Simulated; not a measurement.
Stepwise reaction of `[CH3][Sn]([CH3])([CH3])[Cl]` with hydrogen fluoride, as a gas-phase model of exchange steps in deposition or etching. ΔE in kJ/mol.

Program: an electronic-structure code. Geometries: PBE0-D4/def2-TZVP. ΔE: electronic, gas phase. CBS: MP2 limit from def2 TZ/QZ plus the TZ coupled-cluster correction, frozen cores. This one scheme is used for every species. DFT in def2-TZVPP. B3LYP here is the variant with VWN-RPA as its local correlation; programs differ in this. def2 core potentials past Kr. For Sn outer-core shells are correlated without core-valence functions, which leaves a few kJ/mol of doubt a bond.

| step | reaction | PBE-D4 | B3LYP-D4 | ωB97M-V | CCSD(T)/CBS |
| --- | --- | --- | --- | --- | --- |
| 1 | `[CH3][Sn]([CH3])([CH3])[Cl]` + H–F → `[CH3][Sn]([CH3])([F])[Cl]` + CH₄ | -90.9 | -96.7 | -90.6 | -81.6 |
| 2 | `[CH3][Sn]([CH3])([F])[Cl]` + H–F → `[CH3][Sn]([F])([F])[Cl]` + CH₄ | -67.5 | -72.4 | -67.8 | -60.0 |
| 3 | `[CH3][Sn]([F])([F])[Cl]` + H–F → `[F][Sn]([F])([F])[Cl]` + CH₄ | -29.3 | -32.6 | -31.0 | -24.3 |

By hand: ΔE of the 3 steps together at CCSD(T)/CBS.

(-81.6) + (-60.0) + (-24.3) = -165.9 kJ/mol, or -55.3 kJ/mol a step.

In ΔE each step is higher than the one before. All are downhill at CCSD(T)/CBS. PBE-D4 differs from CCSD(T)/CBS by -9.3 to -5.0 kJ/mol a step. Isolated molecules leave out the surface, adducts and barriers. Largest T1 diagnostic: 0.014.

Wall-clock times of runs on species here (2 to 14 atoms): PBE-D4/def2-TZVPP single point (6 runs), 0.2 to 11 s each on 2 to 4 threads, plus one NVIDIA H100 GPU for one of the runs; PBE0-D4/def2-TZVP vibrational analysis (4 runs), 1.2 s to 2.7 min each on 2 to 4 threads, plus one NVIDIA H100 GPU for one of the runs. They ran on AMD EPYC 7R13 or Arm Neoverse V2 (where recorded). Some hosts and some GPUs were shared with other jobs. The program was a development build.
